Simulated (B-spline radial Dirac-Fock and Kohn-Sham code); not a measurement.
# 5d3/2 photoionisation of Db⁵⁺ near threshold

System: dubnium as Db⁵⁺, [Rn] 5f14 (predicted ground configuration). The computed 5d3/2 threshold is 266.8 eV; without correlation, outer thresholds are uncertain by 1 to 2 eV.

The run's input, task.json:

```json
{"items": [{
  "Z": 105,
  "q": 5,
  "cfg": [[1, 0, 2], [2, 0, 2], [2, 1, 6], [3, 0, 2], [3, 1, 6], [3, 2, 10], [4, 0, 2], [4, 1, 6], [4, 2, 10], [4, 3, 14], [5, 0, 2], [5, 1, 6], [5, 2, 10], [5, 3, 14], [6, 0, 2], [6, 1, 6]],
  "A": 268,
  "rrms": 5.9599,
  "do": ["binding", "quiet", "photo", "scan"],
  "hv": [21.22, 400, 600, 1260.0, 1340.0, 1970.0, 2984.4, 8047.8, 9251.7, 15000, 17200.0, 30000, 35300.0, 77400.0, 81000.0, 115000.0]
}]}
```

Launch: `python xray_run.py task.json out`

The computed values come from an atomic code on a B-spline grid: the independent-particle Dirac-Slater model, thresholds from Dirac-Fock. Interchannel coupling and autoionising resonances are not included, so magnitudes near threshold are approximate.

| kinetic energy (eV) | σ (Mb) | β |
| --- | --- | --- |
| 1.5 | 0.350 | 0.06 |
| 1.9 | 0.348 | 0.11 |
| 2.3 | 0.345 | 0.16 |
| 2.9 | 0.342 | 0.21 |
| 3.7 | 0.338 | 0.27 |
| 4.6 | 0.333 | 0.34 |
| 5.7 | 0.327 | 0.42 |
| 7.2 | 0.319 | 0.50 |
| 9.0 | 0.310 | 0.59 |
| 11.2 | 0.298 | 0.68 |
| 14.0 | 0.284 | 0.77 |
| 17.5 | 0.268 | 0.87 |
| 21.9 | 0.251 | 0.95 |
| 27.4 | 0.231 | 1.02 |
| 34.2 | 0.209 | 1.06 |
| 42.8 | 0.185 | 1.05 |
| 53.5 | 0.162 | 0.97 |
| 66.9 | 0.138 | 0.78 |
| 83.7 | 0.119 | 0.48 |
| 104.7 | 0.104 | 0.06 |
| 130.9 | 0.0942 | -0.39 |
| 163.6 | 0.0897 | -0.75 |
| 204.6 | 0.0890 | -0.92 |
| 255.8 | 0.0903 | -0.89 |
| 319.9 | 0.0916 | -0.73 |
| 400.0 | 0.0913 | -0.48 |

The cross section has a minimum of 0.089 Mb near 205 eV kinetic energy, a Cooper minimum, where a dipole matrix element changes sign; it needs a radial node in the bound orbital. It is largest at the lowest energy, 0.350 Mb. β ranges from -0.92 (at 204.6 eV) to 1.06.
